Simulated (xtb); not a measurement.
xtb input (GFN2-xTB):

```bash
xtb mol.xyz --gfn 2 --sp --chrg 0 --uhf 2
```
mol.xyz:
```
2

P     -0.00000000    -0.00000000    -0.08928302
H      0.00000000     0.00000000     1.33924536
```

Output:

```
-----------------------------------------------------------
     |                   =====================                   |
     |                           x T B                           |
     |                   =====================                   |
     |                         S. Grimme                         |
     |          Mulliken Center for Theoretical Chemistry        |
     |                    University of Bonn                     |
      -----------------------------------------------------------

   xtb is free software: you can redistribute it and/or modify it under
   the terms of the GNU Lesser General Public License as published by
   the Free Software Foundation, either version 3 of the License, or
   (at your option) any later version.

   xtb is distributed in the hope that it will be useful,
   but WITHOUT ANY WARRANTY; without even the implied warranty of
   MERCHANTABILITY or FITNESS FOR A PARTICULAR PURPOSE.  See the
   GNU Lesser General Public License for more details.

   Cite this work as:
   * C. Bannwarth, E. Caldeweyher, S. Ehlert, A. Hansen, P. Pracht,
     J. Seibert, S. Spicher, S. Grimme, WIREs Comput. Mol. Sci., 2020, 11,
     e01493. DOI: 10.1002/wcms.1493

   for GFN2-xTB:
   * C. Bannwarth, S. Ehlert and S. Grimme., J. Chem. Theory Comput., 2019,
     15, 1652-1671. DOI: 10.1021/acs.jctc.8b01176
   for GFN1-xTB:
   * S. Grimme, C. Bannwarth, P. Shushkov, J. Chem. Theory Comput., 2017,
     13, 1989-2009. DOI: 10.1021/acs.jctc.7b00118
   for GFN0-xTB:
   * P. Pracht, E. Caldeweyher, S. Ehlert, S. Grimme, ChemRxiv, 2019, preprint.
     DOI: 10.26434/chemrxiv.8326202.v1
   for GFN-FF:
   * S. Spicher and S. Grimme, Angew. Chem. Int. Ed., 2020, 59, 15665-15673.
     DOI: 10.1002/anie.202004239

   for ALPB and GBSA implicit solvation:
   * S. Ehlert, M. Stahn, S. Spicher, S. Grimme, J. Chem. Theory Comput.,
     2021, 17, 4250-4261. DOI: 10.1021/acs.jctc.1c00471

   for ddCOSMO and CPCM-X implicit solvation:
   * M. Stahn, S. Ehlert, S. Grimme, J. Phys. Chem. A,
     2023, XX, XXXX-XXXX. DOI: 10.1021/acs.jpca.3c04382

   for DFT-D4:
   * E. Caldeweyher, C. Bannwarth and S. Grimme, J. Chem. Phys., 2017,
     147, 034112. DOI: 10.1063/1.4993215
   * E. Caldeweyher, S. Ehlert, A. Hansen, H. Neugebauer, S. Spicher,
     C. Bannwarth and S. Grimme, J. Chem. Phys., 2019, 150, 154122.
     DOI: 10.1063/1.5090222
   * E. Caldeweyher, J.-M. Mewes, S. Ehlert and S. Grimme, Phys. Chem. Chem. Phys.
     2020, 22, 8499-8512. DOI: 10.1039/D0CP00502A

   for sTDA-xTB:
   * S. Grimme and C. Bannwarth, J. Chem. Phys., 2016, 145, 054103.
     DOI: 10.1063/1.4959605

   in the mass-spec context:
   * V. Asgeirsson, C. Bauer and S. Grimme, Chem. Sci., 2017, 8, 4879.
     DOI: 10.1039/c7sc00601b
   * J. Koopman and S. Grimme, ACS Omega 2019, 4, 12, 15120-15133.
     DOI: 10.1021/acsomega.9b02011

   for metadynamics refer to:
   * S. Grimme, J. Chem. Theory Comput., 2019, 155, 2847-2862
     DOI: 10.1021/acs.jctc.9b00143

   for SPH calculations refer to:
   * S. Spicher and S. Grimme, J. Chem. Theory Comput., 2021, 17, 1701-1714
     DOI: 10.1021/acs.jctc.0c01306

   for ONIOM refer to:
   * C. Plett, A. Katbashev, S. Ehlert, S. Grimme, M. Bursch,
     Phys. Chem. Chem. Phys., 2023, 25, 17860-17868. DOI: 10.1039/D3CP02178E

   for DIPRO refer to:
   * J. Kohn, N. Gildemeister, S. Grimme, D. Fazzi, A. Hansen,
     J. Chem. Phys., 2023, just accepted.

   for PTB refer to:
   * S. Grimme, M. Mueller, A. Hansen, J. Chem. Phys., 2023, 158, 124111.
     DOI: 10.1063/5.0137838

   with help from (in alphabetical order)
   P. Atkinson, C. Bannwarth, F. Bohle, G. Brandenburg, E. Caldeweyher
   M. Checinski, S. Dohm, S. Ehlert, S. Ehrlich, I. Gerasimov, C. Hölzer
   A. Katbashev, J. Kohn, J. Koopman, C. Lavigne, S. Lehtola, F. März, M. Müller,
   F. Musil, H. Neugebauer, J. Pisarek, C. Plett, P. Pracht, F. Pultar,
   J. Seibert, P. Shushkov, S. Spicher, M. Stahn, M. Steiner, T. Strunk,
   J. Stückrath, T. Rose, and J. Unsleber

   ID    Z sym.   atoms
    1   15 P      1
    2    1 H      2

           -------------------------------------------------
          |                Calculation Setup                |
           -------------------------------------------------

           -------------------------------------------------
          |                 G F N 2 - x T B                 |
           -------------------------------------------------

        Reference                      10.1021/acs.jctc.8b01176
      * Hamiltonian:
        H0-scaling (s, p, d)           1.850000    2.230000    2.230000
        zeta-weighting                 0.500000
      * Dispersion:
        s8                             2.700000
        a1                             0.520000
        a2                             5.000000
        s9                             5.000000
      * Repulsion:
        kExp                           1.500000    1.000000
        rExp                           1.000000
      * Coulomb:
        alpha                          2.000000
        third order                    shell-resolved
        anisotropic                    true
        a3                             3.000000
        a5                             4.000000
        cn-shift                       1.200000
        cn-exp                         4.000000
        max-rad                        5.000000

          ...................................................
          :                      SETUP                      :
          :.................................................:
          :  # basis functions                  11          :
          :  # atomic orbitals                  10          :
          :  # shells                            4          :
          :  # electrons                         6          :
          :  max. iterations                   250          :
          :  Hamiltonian                  GFN2-xTB          :
          :  restarted?                      false          :
          :  GBSA solvation                  false          :
          :  PC potential                    false          :
          :  electronic temp.          300.0000000     K    :
          :  accuracy                    1.0000000          :
          :  -> integral cutoff          0.2500000E+02      :
          :  -> integral neglect         0.1000000E-07      :
          :  -> SCF convergence          0.1000000E-05 Eh   :
          :  -> wf. convergence          0.1000000E-03 e    :
          :  Broyden damping             0.4000000          :
          :  net charge                          0          :
          :  unpaired electrons                  2          :
          ...................................................

 iter      E             dE          RMSdq      gap      omega  full diag
   1     -2.9283754 -0.292838E+01  0.872E+00    4.78       0.0  T
   2     -2.9301333 -0.175794E-02  0.518E+00    4.92       1.0  T
   3     -2.9303831 -0.249777E-03  0.604E-01    5.18       1.0  T
   4     -2.9304928 -0.109652E-03  0.138E-01    5.12       1.0  T
   5     -2.9304926  0.126942E-06  0.719E-02    5.11       1.0  T
   6     -2.9304938 -0.122335E-05  0.172E-02    5.10       4.1  T
   7     -2.9304939 -0.372567E-07  0.546E-03    5.10      12.9  T
   8     -2.9304939 -0.238766E-08  0.289E-03    5.10      24.5  T
   9     -2.9304939 -0.142164E-08  0.283E-05    5.10    2502.7  T
  10     -2.9304939 -0.101696E-12  0.321E-06    5.10   22036.0  T

   *** convergence criteria satisfied after 10 iterations ***

         #    Occupation            Energy/Eh            Energy/eV
      -------------------------------------------------------------
         1        2.0000           -0.6509127             -17.7122
         2        2.0000           -0.4478141             -12.1856
         3        1.0000           -0.3511143              -9.5543
         4        1.0000           -0.3511143              -9.5543 (HOMO)
         5                         -0.1636358              -4.4528 (LUMO)
         6                         -0.0156636              -0.4262
         7                         -0.0156636              -0.4262
         8                         -0.0094830              -0.2580
         9                         -0.0094830              -0.2580
        10                          0.5915406              16.0966
      -------------------------------------------------------------
                  HL-Gap            0.1874785 Eh            5.1015 eV
             Fermi-level           -0.3284196 Eh           -8.9368 eV

 transition dipole moment (au) for excitation:           3           4
     X       Y       Z
  -0.0000   0.0000  -0.0000  total (au/Debye):    0.000   0.000
 dE (eV)             :    0.000
 oscillator strength :  0.15247E-47

 SCC (total)                   0 d,  0 h,  0 min,  0.001 sec
 SCC setup                      ...        0 min,  0.000 sec (  4.571%)
 Dispersion                     ...        0 min,  0.000 sec (  1.032%)
 classical contributions        ...        0 min,  0.000 sec (  0.801%)
 integral evaluation            ...        0 min,  0.000 sec ( 11.720%)
 iterations                     ...        0 min,  0.001 sec ( 56.012%)
 molecular gradient             ...        0 min,  0.000 sec (  6.986%)
 printout                       ...        0 min,  0.000 sec ( 18.234%)

         :::::::::::::::::::::::::::::::::::::::::::::::::::::
         ::                     SUMMARY                     ::
         :::::::::::::::::::::::::::::::::::::::::::::::::::::
         :: total energy              -2.923547008450 Eh    ::
         :: gradient norm              0.013942459439 Eh/a0 ::
         :: HOMO-LUMO gap              5.101549154160 eV    ::
         ::.................................................::
         :: SCC energy                -2.930493887864 Eh    ::
         :: -> isotropic ES           -0.000199890053 Eh    ::
         :: -> anisotropic ES         -0.001608750815 Eh    ::
         :: -> anisotropic XC          0.001212295544 Eh    ::
         :: -> dispersion             -0.000207107320 Eh    ::
         :: repulsion energy           0.006946879414 Eh    ::
         :: add. restraining           0.000000000000 Eh    ::
         :: total charge               0.000000000000 e     ::
         :::::::::::::::::::::::::::::::::::::::::::::::::::::

           -------------------------------------------------
          |                Property Printout                |
           -------------------------------------------------

    * Orbital Energies and Occupations

         #    Occupation            Energy/Eh            Energy/eV
      -------------------------------------------------------------
         1        2.0000           -0.6509127             -17.7122
         2        2.0000           -0.4478141             -12.1856
         3        1.0000           -0.3511143              -9.5543
         4        1.0000           -0.3511143              -9.5543 (HOMO)
         5                         -0.1636358              -4.4528 (LUMO)
         6                         -0.0156636              -0.4262
         7                         -0.0156636              -0.4262
         8                         -0.0094830              -0.2580
         9                         -0.0094830              -0.2580
        10                          0.5915406              16.0966
      -------------------------------------------------------------
                  HL-Gap            0.1874785 Eh            5.1015 eV
             Fermi-level           -0.3284196 Eh           -8.9368 eV

     #   Z          covCN         q      C6AA      α(0)
     1  15 P        0.975    -0.087   191.663    25.730
     2   1 H        0.975     0.087     1.900     2.154

 Mol. C6AA /au·bohr⁶  :        231.278521
Note: The following floating-point exceptions are signalling: IEEE_DENORMAL
normal termination of xtb
 Mol. C8AA /au·bohr⁸  :      11617.075707
 Mol. α(0) /au        :         27.884275

Wiberg/Mayer (AO) data.
largest (>0.10) Wiberg bond orders for each atom

 ---------------------------------------------------------------------------
     #   Z sym  total        # sym  WBO       # sym  WBO       # sym  WBO
 ---------------------------------------------------------------------------
     1  15 P    0.992 --     2 H    0.992
     2   1 H    0.992 --     1 P    0.992
 ---------------------------------------------------------------------------

Topologies differ in total number of bonds
Writing topology from bond orders to xtbtopo.mol

molecular dipole:
                 x           y           z       tot (Debye)
 q only:        0.000       0.000       0.236
   full:        0.000      -0.000       0.435       1.106
molecular quadrupole (traceless):
                xx          xy          yy          xz          yz          zz
 q only:       -0.278       0.000      -0.278       0.000       0.000       0.557
  q+dip:       -0.561       0.000      -0.561       0.000       0.000       1.123
   full:       -0.210      -0.000      -0.210       0.000      -0.000       0.419

           -------------------------------------------------
          | TOTAL ENERGY               -2.923547008450 Eh   |
          | GRADIENT NORM               0.013942459439 Eh/α |
          | HOMO-LUMO GAP               5.101549154160 eV   |
           -------------------------------------------------

------------------------------------------------------------------------
------------------------------------------------------------------------
 total:
 SCF:
```
